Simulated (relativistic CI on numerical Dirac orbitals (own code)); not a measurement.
Computed by Dirac-Coulomb-Breit CI, orbitals from a KLI potential per configuration, model QED, unscaled Slater integrals (own radial code, finite nucleus).

The strongest absorption lines from the ground level of an ion, among the configurations computed and to levels below about 27700 eV (vacuum wavelength in Å, gf): 0.5139 (0.22), 0.6479 (0.17), 0.6481 (0.2), 0.6564 (1), 0.6878 (0.11), 0.6905 (0.38), 2.8776 (0.51), 2.8777 (0.27).

**Question.** Which ion is it?
A. Ir72+
B. Db100+
C. Cf93+
D. Pa86+

**Answer.** D. Pa86+ has 5 electrons and the ground level 2s²2p ²P°1/2; the strongest line goes to 2s²3d ²D3/2. The pattern of lines fixes the number of electrons, and along that sequence the line energies rise steadily with the charge (about as its square where n changes within one kind of shell, about linearly where n is kept but much faster in heavy ions where fine structure, which grows about as Z⁴, sets the gap, and irregularly where shells cross), which fixes Z. Configurations outside the model, such as inner-shell arrays, can give stronger lines. At this charge energies of transitions that change n are usually good to better than 1 %, and those within a shell (Δn = 0) to a few per cent.

LS names give the leading component of a level, which can be under half, so a name can repeat, a term be missing and a line seem to break the LS rules.

Run time: the calculation behind this needed 0.51 s on one thread (processor not recorded).
